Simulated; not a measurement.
The americium ion Am52+, configuration [Kr] 4d7 (the NIST ground configuration). Method: non-relativistic Kohn-Sham, TPSS, spin-polarised, spherical densities, point nucleus; open shells are filled with parallel spins first (spin-orbit coupling, left out, can overturn this in heavy ions); meta-GGA in the generalised Kohn-Sham scheme; relativity is left out, which matters for an element this heavy; computed with a radial shooting solver on a logarithmic mesh with Libxc functionals.

Normalised radial functions P(r) = r R(r), r in bohr:

r	3d down
0.0008561	0.0000
0.001227	0.0001
0.001759	0.0003
0.002501	0.0007
0.003585	0.0021
0.005138	0.0059
0.007364	0.0162
0.01056	0.0433
0.01513	0.1107
0.02169	0.2670
0.03083	0.5837
0.0442	1.1604
0.06335	1.9715
0.0908	2.7022
0.1301	2.7588
0.1865	1.8770
0.2674	0.7303
0.3802	0.1376
0.5449	0.0085
0.781	0.0001

3d down: eigenvalue -6519.2 eV, 0 radial nodes, <r> = 0.134 bohr, 90 % of the charge inside 0.205 bohr.

Run time: the calculation behind this needed 0.14 s (wall time) on one thread (processor not recorded).
